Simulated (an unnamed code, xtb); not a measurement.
One start relaxed at several levels (xtb for GFN2-xTB, else the unnamed code in def2-TZVP with def2 ECPs; the unnamed code runs unrestricted): [SnF4]+ (intended: bonds F1–Sn2, Sn2–F3, Sn2–F4, Sn2–F5), positions of F1 and Sn2 exchanged.

```xyz
5

F      0.0022     0.0018     0.0003
Sn     1.2325    -1.4540    -0.2319
F     -1.4156    -0.5370     1.1749
F      0.9202     1.5050     0.7537
F     -0.7392     0.4842    -1.6969
```
Charge +1, spin multiplicity 2.

Bonds are judged by distance (1.2 times the sum of covalent radii, 1.32 for bridging hydrogen, 1.5 where pieces are held stiffly; atoms across a flat four-ring of two O, N, S or halogen bridges, and doubly bridged s-block atoms, are not joined).

The multiplicity alone is fixed; the levels may sit in different spatial states.

```tsv
level	first stationary point	lowering from it (kcal/mol)	final structure	point group	F–Sn bonds (Å)	lowest mode (cm⁻¹)	rough cost (core-s, shared machine)
GFN2-xTB	minimum of the loosely bound pieces	0.0	complex of F2Sn + F2 (closest contact F···Sn 3.0 Å, total charge +1)	C2v	2.203	25	-
PBE	minimum	0.0	same bonds	C2v	1.865 to 2.008	89	600
PBE0	minimum	0.0	…	…	…	22	2000
```

Question: Estimate the withheld PBE0 entries.

Answer: 
- PBE0, final structure: complex of F3Sn + F (closest contact Sn···F 2.8 Å, total charge +1)
- PBE0, point group: C1
- PBE0, F–Sn bonds (Å): 2.142 to 2.181

Spin–orbit coupling is left out, which matters for heavy atoms.
GFN2-xTB: The intended structure (bonds F1–Sn2, Sn2–F3, Sn2–F4, Sn2–F5) lies 16.8 kcal/mol higher at this level.
GFN2-xTB, PBE0: Which piece holds the charge and spin is not read from the run.
GFN2-xTB: Distances between the pieces and their soft modes are only loosely converged.
GFN2-xTB: This xTB method has no spin polarisation; the multiplicity only sets the occupations.
PBE: At the end point <S²> = 0.75.
PBE0: Another start of this set ends 105.7 kcal/mol lower at this level (the intended structure, bonds F1–Sn2, Sn2–F3, Sn2–F4, Sn2–F5; C2v).
PBE0: <S²> is 1.77 against 0.75 for a pure state, so the energy is that of a mixture of spin states.
